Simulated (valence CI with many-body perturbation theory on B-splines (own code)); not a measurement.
## E1 line list for Rf C

Level of theory: configuration interaction combined with many-body perturbation theory (CI+MBPT): three valence electrons over a frozen Dirac-Fock core [He], a basis of 11 s, 11 p, 9 d, 7 f, 5 g, 2 h, 1 i functions for each j, with the one-electron correlation potential Σ1 (screened to all orders), the two-electron term Σ2, the three-electron term Σ3, Breit, model QED; selected single and double excitations, second order for the rest (own B-spline code, finite nucleus).

The last digits are not significant, and no measured levels were compared; by estimate large intervals hold to a few tenths of a per cent, small ones and those within an open d or f shell to about a per cent.

Lines 101 to 150 of 249 in falling wavelength, among levels below 35046 eV, chosen from the strongest by gf and those to the six lowest levels. Wavelengths and rates use the calculated energies. Electric multipoles are in the length gauge, E1 and E2 with the static RPA response of the core. Weak lines are less certain than strong ones. Lines between different terms over intervals too small for the method are left out, as are lines whose strength nearly cancels. The highest levels of a list are the least certain.

Levels are named by their leading jj configuration (3d3/2^4 stands for four electrons in 3d with j = 3/2), which in mixed levels can hold well under half, so a name can repeat and another be missing. Letters in brackets count levels of one name in rising energy.

```tsv
λ vac (nm)	Upper	Lower	A (s⁻¹)	log gf	Branch %
0.1517	(2p1/2 2p3/2^2) J=3/2	(2s 2p1/2 2p3/2) J=5/2	3.91e+13	-1.27	5.2
0.1517	(2s 2p3/2^2) J=1/2	(2s^2 2p3/2) J=3/2	3.85e+14	-0.58	98.3
0.1516	(2s 2p3/2^2) J=3/2	(2s^2 2p3/2) J=3/2	7.50e+14	0.01	98.8
0.1515	(2p1/2 2p3/2^2) J=5/2	(2s 2p1/2 2p3/2) J=5/2	3.51e+14	-0.14	48.0
0.1510	(2p1/2 2p3/2^2) J=3/2	(2s 2p1/2 2p3/2) J=3/2 [a]	3.69e+14	-0.30	49.3
0.1507	(2p1/2 2p3/2^2) J=5/2	(2s 2p1/2 2p3/2) J=3/2 [a]	8.96e+12	-1.74	1.2
0.1498	(2p3/2^3) J=3/2	(2s 2p3/2^2) J=5/2	1.97e+14	-0.58	17.6
0.1489	(2p1/2 2p3/2^2) J=1/2	(2s 2p1/2 2p3/2) J=3/2 [a]	5.34e+12	-2.45	0.7
0.1471	(2s 2p1/2 4p1/2) J=3/2	(2s 2p1/2 3s) J=1/2 [b]	1.67e+14	-0.67	10.3
0.1466	(2p1/2^2 4p1/2) J=1/2	(2p1/2^2 3s) J=1/2	4.62e+14	-0.53	21.0
0.1461	(2s 2p1/2 4p1/2) J=1/2 [a]	(2s 2p1/2 3s) J=1/2 [a]	3.93e+14	-0.60	34.8
0.1460	(2s 2p1/2 4p1/2) J=3/2	(2s 2p1/2 3s) J=3/2	2.51e+14	-0.49	15.6
0.1458	(2s^2 4p1/2) J=1/2	(2s^2 3s) J=1/2	4.34e+14	-0.56	71.2
0.1456	(2s 2p1/2 4p1/2) J=1/2 [b]	(2s 2p1/2 3s) J=3/2	3.82e+14	-0.62	35.5
0.1341	(2s 2p1/2 4d3/2) J=3/2 [b]	(2s 2p1/2 3p1/2) J=1/2 [b]	2.43e+14	-0.58	6.9
0.1340	(2s 2p1/2 4d3/2) J=1/2	(2s 2p1/2 3p1/2) J=1/2 [b]	3.50e+14	-0.72	8.2
0.1330	(2s^2 4d3/2) J=3/2	(2s^2 3p1/2) J=1/2	4.36e+14	-0.33	12.4
0.1329	(2s 2p1/2 4d3/2) J=3/2 [a]	(2s 2p1/2 3p1/2) J=1/2 [a]	4.15e+14	-0.36	23.2
0.1328	(2s 2p1/2 4d3/2) J=5/2	(2s 2p1/2 3p1/2) J=3/2	4.47e+14	-0.15	47.4
0.1327	(2s 2p1/2 4d3/2) J=3/2 [b]	(2s 2p1/2 3p1/2) J=3/2	1.95e+14	-0.69	5.5
0.1314	(2s 2p1/2 4p3/2) J=5/2	(2s 2p1/2 3s) J=3/2	1.18e+14	-0.74	53.7
0.07287	(2s^2 3p1/2) J=1/2	(2s 2p1/2 2p3/2) J=3/2 [b]	2.07e+13	-2.48	27.7
0.07214	(2s 2p1/2 3s) J=1/2 [a]	(2s 2p1/2 2p3/2) J=3/2 [b]	9.89e+13	-1.81	6.0
0.07201	(2s 2p1/2 3s) J=3/2	(2s 2p1/2 2p3/2) J=3/2 [b]	2.34e+14	-1.14	13.2
0.07184	(2p1/2^2 3s) J=1/2	(2p1/2^2 2p3/2) J=3/2	1.48e+15	-0.64	99.9
0.07174	(2s 2p1/2 3s) J=1/2 [b]	(2s 2p1/2 2p3/2) J=3/2 [b]	8.72e+14	-0.87	57.0
0.07166	(2p1/2 2p3/2 3s) J=5/2	(2p1/2 2p3/2^2) J=5/2	7.01e+14	-0.49	51.1
0.07165	(2p1/2 2p3/2 3s) J=3/2 [a]	(2p1/2 2p3/2^2) J=3/2	6.47e+14	-0.70	51.4
0.07160	(2p1/2 2p3/2 3s) J=3/2 [b]	(2p1/2 2p3/2^2) J=5/2	1.08e+15	-0.48	47.2
0.07158	(2p1/2 2p3/2 3s) J=1/2	(2p1/2 2p3/2^2) J=3/2	1.23e+15	-0.72	51.6
0.07149	(2s 2p3/2 3s) J=1/2	(2s 2p3/2^2) J=3/2	1.26e+15	-0.72	46.6
0.07146	(2s 2p1/2 3s) J=3/2	(2s 2p1/2 2p3/2) J=5/2	1.14e+15	-0.46	63.9
0.07143	(2s 2p1/2 3s) J=1/2 [a]	(2s 2p1/2 2p3/2) J=3/2 [a]	1.31e+15	-0.70	80.3
0.07142	(2s 2p3/2 3s) J=3/2 [b]	(2s 2p3/2^2) J=3/2	6.57e+14	-0.70	43.9
0.07141	(2s 2p3/2 3s) J=5/2	(2s 2p3/2^2) J=5/2	7.13e+14	-0.49	61.3
0.07135	(2s^2 3s) J=1/2	(2s^2 2p3/2) J=3/2	1.50e+15	-0.64	83.3
0.07130	(2s 2p1/2 3s) J=3/2	(2s 2p1/2 2p3/2) J=3/2 [a]	9.50e+13	-1.54	5.3
0.07120	(2s 2p3/2 3s) J=3/2 [a]	(2s 2p3/2^2) J=5/2	1.13e+15	-0.47	53.6
0.06307	(2s 2p1/2 3d3/2) J=3/2 [a]	(2s 2p1/2 2p3/2) J=3/2 [b]	4.71e+14	-0.95	20.3
0.06295	(2s 2p1/2 3d3/2) J=5/2	(2s 2p1/2 2p3/2) J=3/2 [b]	9.23e+13	-1.48	7.5
0.06291	(2p1/2^2 3d3/2) J=3/2	(2p1/2^2 2p3/2) J=3/2	1.07e+15	-0.60	81.2
0.06289	(2s 2p1/2 3d3/2) J=3/2 [b]	(2s 2p1/2 2p3/2) J=3/2 [b]	2.24e+14	-1.28	2.4
0.06287	(2s 2p1/2 3d3/2) J=1/2	(2s 2p1/2 2p3/2) J=3/2 [b]	3.27e+14	-1.41	3.2
0.06265	(2s 2p1/2 3d3/2) J=3/2 [a]	(2s 2p1/2 2p3/2) J=5/2	2.09e+13	-2.31	0.9
0.06253	(2s 2p1/2 3d3/2) J=5/2	(2s 2p1/2 2p3/2) J=5/2	9.58e+14	-0.47	77.5
0.06252	(2s 2p1/2 3d3/2) J=3/2 [a]	(2s 2p1/2 2p3/2) J=3/2 [a]	5.50e+14	-0.89	23.7
0.06247	(2s 2p1/2 3d3/2) J=3/2 [b]	(2s 2p1/2 2p3/2) J=5/2	2.41e+14	-1.25	2.6
0.06241	(2s^2 3d3/2) J=3/2	(2s^2 2p3/2) J=3/2	1.09e+15	-0.59	13.3
0.06241	(2s 2p1/2 3d3/2) J=5/2	(2s 2p1/2 2p3/2) J=3/2 [a]	5.69e+13	-1.70	4.6
0.06234	(2s 2p1/2 3d3/2) J=3/2 [b]	(2s 2p1/2 2p3/2) J=3/2 [a]	4.40e+14	-0.99	4.7
```

The run behind this needed 94 s on one thread of Intel Xeon Platinum 8488C (Sapphire Rapids). The host was shared with other jobs, which can slow a run.
